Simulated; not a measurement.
Reading a saddle point

A first-order saddle point of CH₅BF₂, closed shell, PBE0-D4/def2-TZVP, with one imaginary mode of 1349i cm⁻¹:

```tsv
atom	x (Å)	y (Å)	z (Å)
B1	-0.2306	-0.7738	0.2734
C2	0.0416	0.8540	-0.3241
F3	-0.6973	-1.5461	-0.7358
F4	-0.9340	-0.7102	1.4282
H5	0.9009	-0.1963	0.1733
H6	1.0119	-1.1857	0.5678
H7	-1.0267	0.9912	-0.5123
H8	0.3624	1.6029	0.4003
H9	0.5717	0.9639	-1.2707
```

Program: an electronic-structure code. Basis: def2-TZVPP and def2-QZVPP. Cores are frozen in the correlated methods. Extrapolation: Hartree–Fock as exp(−7.88 √X), correlation as X^−2.97.

Question: Which contacts change along the imaginary mode, and what lies on either side? (A judgement: the text doesn't fix the answer.)

Answer: By the calculation: The step is CH₃BF₂ ([CH3][B]([F])[F]) + H₂ → BHF₂ ([F][BH][F]) + CH₄, with the molecules in contact on both sides. Shortening one way: B1–H6, C2–H5; lengthening the same way: B1–C2, H5–H6.
| pair | one side (Å) | saddle (Å) | other side (Å) |
| --- | --- | --- | --- |
| B1–H6 | 3.02 | 1.34 | 1.19 |
| C2–H5 | 3.34 | 1.45 | 1.09 |
| B1–C2 | 1.55 | 1.76 | 3.33 |
| H5–H6 | 0.75 | 1.07 | 3.01 |

Question: Which side is lower, and how far does the saddle lie above each? (To be estimated.)

Answer: Computed: The side with B1–H6, C2–H5 short is lower by 0.164 eV; the saddle lies 2.299 eV above it and 2.135 eV above the other (CCSD(T) at an estimated basis limit (MP2 extrapolated from triple and quadruple zeta, plus CCSD(T) − MP2 in triple zeta); electronic energies).

The T1 diagnostic stays at or below 0.013. The start structure is not quite a true minimum (one mode of 79i cm⁻¹).

Labels in which every atom is bracketed show which atoms are joined, not bond orders.

For scale, one of the runs: CCSD(T)/def2-TZVPP, 194 basis functions, launched by `dft run in.yaml --threads 4 --pin off --events-out ev --progress --plain --max-ram 9574MiB`. Hardware: 4 CPU threads of an Arm Neoverse V1, shared host. Wall time 53 s; peak host memory 2.4 GiB.
